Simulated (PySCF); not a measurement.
## Ionisation energy of Md⁶²⁺ by level of theory

Md⁶²⁺ [Kr] 4d3 (4F) → Md⁶³⁺ [Kr] 4d2 (3F), as a difference of total energies. Calculation: PySCF 2.14, in an even-tempered Gaussian basis (18 s from 9.8 bohr⁻², ratio 2.5; 14 p from 13 bohr⁻², ratio 2.5; 8 d from 13 bohr⁻², ratio 2.5; 4 f from 54 bohr⁻², ratio 2.7; 3 g from 81 bohr⁻², ratio 2.7); scalar relativity by spin-free X2C-1e. Correlated levels: outer shells: [Ar] 3d10 frozen; virtual orbitals above 40 to 60 times the deepest correlated orbital energy dropped. The calculations carry no spin-orbit coupling.

```
                method  ionisation energy (eV)
                   UHF                  4147.0
                   LDA                  4148.4
                   PBE                  4148.6
                  PBE0                  4148.7
                r2SCAN                  4149.2
    MP2 (outer shells)                  4146.8
SCS-MP2 (outer shells)                  4146.7
```

Spin-orbit coupling is strong in these open shells (close to jj coupling). The scalar numbers leave it out and a first-order estimate fails, so it can dominate the gap to the real levels.

Breit and QED terms and the two-electron picture change are absent.

For comparison: 4194 ± 15 eV (theoretical estimate listed by NIST; NIST Atomic Spectra Database, ionization energies).
